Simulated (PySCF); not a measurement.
Coordinates in bohr (charge 0 multiplicity 1):
```
Lr    0.0000    0.0000   -0.3537
Cl    4.4767    0.0000    0.6495
Cl   -2.2383    3.8769    0.6495
Cl   -2.2383   -3.8769    0.6495
```

All numbers come from PBE/[Lr Stuttgart RSC 1997 with ECP60, Cl def2-SVP], scalar-relativistic core potentials, density fitting, no spin–orbit coupling, PySCF.

This geometry of LrCl3 is a stationary point at this level.

What is the point group?

C3v.

Is it a minimum?

Yes: all harmonic wavenumbers are real, though the softest, 39 cm⁻¹, leaves little margin.

List the harmonic modes with their infrared intensities.


| symmetry | ω (cm⁻¹) | IR (km/mol, summed over degenerate members) | type |
| --- | --- | --- | --- |
| a1 | 39 | 16.4 | bend |
| e | 83 | 4.1 | bend |
| a1 | 331 | 2.3 | stretch |
| e | 337 | 118 | stretch |

What are the dipole moment and the gap between the highest occupied and lowest empty levels?

3.25 D and 3.76 eV.

In C3v the vibrations span 2a1 + 2e.

Stability towards spin polarisation was not tested. Other isomers or separated fragments may lie lower. No spin–orbit coupling is included, which matters more the heavier the element.

The PySCF run behind this (4 atoms in its input) took 68 s (wall time) on 4 threads (processor not recorded).
